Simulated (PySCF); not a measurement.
Isomers of C8H11ClO.

All values: PBE0/pcSseg-1 (PySCF) at GFN2-xTB geometries, gas phase, one conformer each.

**Question.** Rank by the highest Hirshfeld charge on any atom, highest value first.
A. `[CH2:1]=[CH:2][C@@:3]1([Cl:4])[CH2:5][CH2:6][C@@H:7]2[O:8][C@@H:9]2[CH2:10]1` with C1–C2–C3–Cl4 119°, C2–C3–C5–C6 60°, C3–C5–C6–C7 52°, C5–C6–C7–O8 49°, C6–C7–O8–C9 -111°
B. `[CH2:1]=[CH:2]/[C:3]([CH3:4])=[C:5](\[CH2:6][CH3:7])[C:8](=[O:9])[Cl:10]` with C1–C2–C3–C4 35°, C3–C5–C6–C7 79°, C3–C5–C8–O9 9°
C. `[CH2:1]=[CH:2][C@@:3]1([CH3:4])[CH2:5][C@@:6]1([CH3:7])[C:8](=[O:9])[Cl:10]` with C1–C2–C3–C4 16°, C5–C6–C8–O9 8°

**Answer.** C (+0.180 e), B (+0.168 e), A (+0.058 e).

**Question.** Rank by the lowest Hirshfeld charge on any atom, lowest value first.
A. `C[C@@]12CC[C@@](Cl)(CC1=O)C2`
B. `[CH2:1]=[CH:2][C@@:3]1([CH3:4])[CH2:5][C@@:6]1([CH3:7])[C:8](=[O:9])[Cl:10]` with C1–C2–C3–C4 16°, C5–C6–C8–O9 8°
C. `[CH2:1]=[CH:2][C@@:3]1([Cl:4])[CH2:5][CH2:6][C@@H:7]2[O:8][C@@H:9]2[CH2:10]1` with C1–C2–C3–Cl4 119°, C2–C3–C5–C6 60°, C3–C5–C6–C7 52°, C5–C6–C7–O8 49°, C6–C7–O8–C9 -111°

**Answer.** A (-0.232 e), B (-0.196 e), C (-0.160 e).

**Question.** Rank by the highest IAO charge on any atom, highest value first.
A. `[CH2:1]=[CH:2][C@@:3]1([Cl:4])[CH2:5][CH2:6][C@@H:7]2[O:8][C@@H:9]2[CH2:10]1` with C1–C2–C3–Cl4 119°, C2–C3–C5–C6 60°, C3–C5–C6–C7 52°, C5–C6–C7–O8 49°, C6–C7–O8–C9 -111°
B. `[CH2:1]=[C:2]([Cl:3])[CH2:4][C@@:5]12[CH2:6][CH2:7][CH2:8][C@@H:9]1[O:10]2` with C1–C2–C4–C5 117°, C2–C4–C5–C6 -59°, C4–C5–C6–C7 169°, C5–C6–C7–C8 -30°, C6–C7–C8–C9 31°, C7–C8–C9–O10 44°
C. `[CH2:1]=[CH:2][C@@:3]1([CH2:4][CH3:5])[CH2:6][C@H:7]1[C:8](=[O:9])[Cl:10]` with C1–C2–C3–C4 16°, C2–C3–C4–C5 70°, C6–C7–C8–O9 21°
D. `O=C1C[C@@]2(Cl)C[C@@]1(CC2)C`
E. `[CH2:1]=[CH:2]/[C:3]([CH3:4])=[C:5](\[CH2:6][CH3:7])[C:8](=[O:9])[Cl:10]` with C1–C2–C3–C4 35°, C3–C5–C6–C7 79°, C3–C5–C8–O9 9°

**Answer.** D (+0.386 e), C (+0.370 e), E (+0.342 e), B (+0.197 e), A (+0.166 e).

All values together:

| SMILES | μ (D) | HOMO (eV) | LUMO (eV) | lowest IAO charge (e) | highest IAO charge (e) | lowest Hirshfeld charge (e) | highest Hirshfeld charge (e) |
| --- | --- | --- | --- | --- | --- | --- | --- |
| C=C[C@@]1(CC)C[C@H]1C(=O)Cl | 3.74 | -7.47 | -1.14 | -0.417 (C) | +0.370 (C) | -0.197 (O) | +0.179 (C) |
| C=C[C@@]1(C(=O)Cl)CC1(C)C | 3.61 | -7.59 | -0.95 | -0.427 (C) | +0.365 (C) | -0.194 (O) | +0.180 (C) |
| C=C[C@@]1(C)C[C@@]1(C)C(=O)Cl | 3.60 | -7.35 | -1.05 | -0.419 (C) | +0.363 (C) | -0.196 (O) | +0.180 (C) |
| C=C[C@@]1(Cl)CC[C@@H]2O[C@@H]2C1 | 2.69 | -7.84 | -0.43 | -0.409 (O) | +0.166 (H) | -0.160 (O) | +0.058 (C) |
| C=C/C(C(=O)Cl)=C(\C)CC | 4.00 | -7.14 | -1.82 | -0.432 (C) | +0.351 (C) | -0.188 (O) | +0.175 (C) |
| C=C[C@@H]1C[C@]1(CC)C(=O)Cl | 3.33 | -7.36 | -1.12 | -0.418 (C) | +0.361 (C) | -0.193 (O) | +0.183 (C) |
| C[C@@]12CC[C@@](Cl)(CC1=O)C2 | 2.12 | -7.22 | -0.64 | -0.423 (C) | +0.386 (C) | -0.232 (O) | +0.170 (C) |
| C=C/C(C)=C(\CC)C(=O)Cl | 4.23 | -7.30 | -2.34 | -0.427 (C) | +0.342 (C) | -0.191 (O) | +0.168 (C) |
| C=C(Cl)C[C@@]12CCC[C@@H]1O2 | 1.54 | -7.44 | -0.20 | -0.414 (O) | +0.197 (C) | -0.161 (O) | +0.059 (C) |
| C=C[C@@H]1C[C@H](C(=O)Cl)[C@H]1C | 3.19 | -7.62 | -0.98 | -0.420 (C) | +0.372 (C) | -0.197 (O) | +0.187 (C) |

Conformers: `[CH2:1]=[CH:2][C@@:3]1([CH2:4][CH3:5])[CH2:6][C@H:7]1[C:8](=[O:9])[Cl:10]` with C1–C2–C3–C4 16°, C2–C3–C4–C5 70°, C6–C7–C8–O9 21°; `[CH2:1]=[CH:2][C@@:3]1([C:4](=[O:5])[Cl:6])[CH2:7][C:8]1([CH3:9])[CH3:10]` with C1–C2–C3–C4 -101°, C2–C3–C4–O5 166°; `[CH2:1]=[CH:2][C@@:3]1([CH3:4])[CH2:5][C@@:6]1([CH3:7])[C:8](=[O:9])[Cl:10]` with C1–C2–C3–C4 16°, C5–C6–C8–O9 8°; `[CH2:1]=[CH:2][C@@:3]1([Cl:4])[CH2:5][CH2:6][C@@H:7]2[O:8][C@@H:9]2[CH2:10]1` with C1–C2–C3–Cl4 119°, C2–C3–C5–C6 60°, C3–C5–C6–C7 52°, C5–C6–C7–O8 49°, C6–C7–O8–C9 -111°; `[CH2:1]=[CH:2]/[C:3]([C:4](=[O:5])[Cl:6])=[C:7](\[CH3:8])[CH2:9][CH3:10]` with C1–C2–C3–C4 44°, C2–C3–C4–O5 -151°, C3–C7–C9–C10 -95°; `[CH2:1]=[CH:2][C@@H:3]1[CH2:4][C@:5]1([CH2:6][CH3:7])[C:8](=[O:9])[Cl:10]` with C1–C2–C3–C4 -151°, C4–C5–C6–C7 134°, C4–C5–C8–O9 -26°; `[CH2:1]=[CH:2]/[C:3]([CH3:4])=[C:5](\[CH2:6][CH3:7])[C:8](=[O:9])[Cl:10]` with C1–C2–C3–C4 35°, C3–C5–C6–C7 79°, C3–C5–C8–O9 9°; `[CH2:1]=[C:2]([Cl:3])[CH2:4][C@@:5]12[CH2:6][CH2:7][CH2:8][C@@H:9]1[O:10]2` with C1–C2–C4–C5 117°, C2–C4–C5–C6 -59°, C4–C5–C6–C7 169°, C5–C6–C7–C8 -30°, C6–C7–C8–C9 31°, C7–C8–C9–O10 44°; `[CH2:1]=[CH:2][C@@H:3]1[CH2:4][C@H:5]([C:6](=[O:7])[Cl:8])[C@H:9]1[CH3:10]` with C1–C2–C3–C4 -133°, C4–C5–C6–O7 -5°, C2–C3–C4–C5 -128°, C3–C4–C5–C6 125°, C4–C5–C9–C10 -129°, C2–C3–C9–C5 128°.

Cost: 10 timed runs behind this (PBE0/pcSseg-1 NMR shielding; inputs of 21 atoms) took 44 s to 3.2 min of wall time each (median 65 s), on one thread of various Arm Neoverse and Intel Xeon processors (where recorded). Some hosts were shared with other jobs.
